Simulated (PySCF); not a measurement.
## Ge3H8O2

The system: Ge3H8O2, a small molecule; neutral, singlet. The structure, one conformer, was relaxed in the gas phase by PBE0-D3(BJ)/def2-SVP. No frequency run checks that it is a minimum.

SMILES: [GeH3][O][GeH2][O][GeH3]

Coordinates in Å:
```
Ge1     0.016    0.373   -1.420
O2      1.302   -0.525   -0.604
Ge3     2.262   -0.057    0.823
O4     -1.247    0.739   -0.236
Ge5    -2.235   -0.382    0.734
H6      0.531    1.735   -1.911
H7     -0.518   -0.567   -2.512
H8      2.666    1.427    0.698
H9      1.418   -0.278    2.093
H10     3.496   -0.970    0.814
H11    -2.583   -1.619   -0.121
H12    -3.501    0.399    1.118
H13    -1.438   -0.797    1.984
```

Shieldings: GIAO PBE0/pcSseg-1. Shifts are against computed references at the same level: H TMS (σ 31.27 ppm). Core levels by delta-SCF with SCAN, pcX-2 on the ionised atom and pcseg-1 elsewhere, spin-free X2C; from the vacuum level, for chosen atoms.

Problem. Give the shieldings and core levels atom by atom.

Solution. 
```csv
atoms,bonded to,σ (ppm),δ (ppm),core level (eV)
Ge1,2 O + 2 H,1319.2,-,-
O2,2 Ge,296.6,-,1s 536.90
Ge3,1 O + 3 H,1406.2,-,-
O4,2 Ge,296.8,-,1s 536.90
Ge5,1 O + 3 H,1404.5,-,-
H6,1 Ge,25.83,5.44,-
H7,1 Ge,25.84,5.43,-
H8 H9 H10,1 Ge,26.05,5.22,-
H11 H12 H13,1 Ge,26.04,5.22,-
```

Values are those of this one static structure, with the three H of a rotating XH3 group averaged; atoms that internal rotation interchanges would show their mean in an NMR spectrum.

Problem. By CAM-B3LYP/def2-SVPD (TDDFT singlets, Tamm-Dancoff triplets, ionisation by delta-SCF), where does absorption start, and what does vertical ionisation take?

Solution. The lowest singlet lies at 6.93 eV (f 0.009), the strongest of the first 6 at 7.73 eV (f 0.024), the lowest triplet at 6.50 eV; vertical ionisation takes 10.34 eV.

Shieldings and excitations lack spin-orbit coupling, which matters at and next to atoms heavier than Zn.

Cost: 3 timed runs behind this (inputs of 13 atoms) took 19 s to 5.3 min of wall time each, on one thread of Arm Neoverse V1. For example: PBE0/pcSseg-1 NMR shielding, 46 s; TDDFT CAM-B3LYP/def2-SVPD, 5.3 min. This isn't a like-for-like benchmark. The hosts were shared with other jobs, which can slow a run.
